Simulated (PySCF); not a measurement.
Geometry:
```
atom   x (Å)   y (Å)   z (Å)
 Mo1  -0.002  -0.002  -0.320
  C2   0.001  -0.008   1.774
  N3   0.003  -0.012   2.947
  H4   0.007  -0.015   3.948
  C5  -0.004   0.003  -2.357
  O6  -0.004   0.005  -3.501
  C7   2.045  -0.016  -0.311
  O8   3.189  -0.023  -0.303
  C9  -2.050   0.012  -0.305
 O10  -3.193   0.021  -0.295
 C11   0.012   2.046  -0.305
 O12   0.019   3.189  -0.297
 C13  -0.017  -2.050  -0.317
 O14  -0.025  -3.193  -0.315
```

Calculated, not measured (PySCF 2.14): PBE0/pcSseg-1 (def2-TZVP on Mo) with gauge-including orbitals, structure optimised with PBE0-D3(BJ)/def2-SVP. scalar relativity only through the core potential, isolated molecule, equivalent nuclei averaged, one conformer.

Chemical shifts δ = σref − σ; 13C (184.41 ppm) and 1H (31.27 ppm) against TMS; NH3 for 15N (265.67 ppm); 17O (334.56 ppm) against H2O, all at this level.

```csv
atoms,nucleus,count,δ (ppm)
C2,13C,1,178.2
N3,15N,1,176.9
O6,17O,1,?
C7/C9/C11/C13,13C,4,?
H4,1H,1,4.22
C5,13C,1,217.3
O8/O10/O12/O14,17O,4,421.7
```

Problem. Estimate the values marked ?.

Solution. 
- C7/C9/C11/C13: 216.9 ppm, carbon bonded to Mo, O
- O6: 422.3 ppm, oxygen bonded to C

Mo is described by an effective core potential, so it has no shielding of its own here; spin–orbit effects on the atoms bonded to it, which can be large, are absent, and the values of these neighbours are rough. The OH or NH signal is concentration- and solvent-dependent in practice; the value given is the gas-phase one. Shifts are as computed, not scaled to solution data. Of 1211 compounds with measured shifts, 218 miss one by over three times the rms of a fit or turn the order of signals round; such compounds aren't used in these exercises. Unscaled 17O shifts of doubly bonded oxygen tend to come out too high, by tens of ppm or more. Experimental scales use liquid or dissolved standards, which lie at an offset from isolated NH3 (liquid NH3: subtract about 20 ppm) and H2O (liquid H2O: subtract about 36 ppm). Unscaled 15N shifts of sp2 nitrogen come out 20 to 40 ppm too high even then.

Cost: the PBE0/pcSseg-1 Mo:def2-TZVP NMR shielding run behind this (14 atoms in its input) took 3 min of wall time on one thread of AMD EPYC, with a peak memory of 1.4 GiB. The host was shared, so the time is rough.
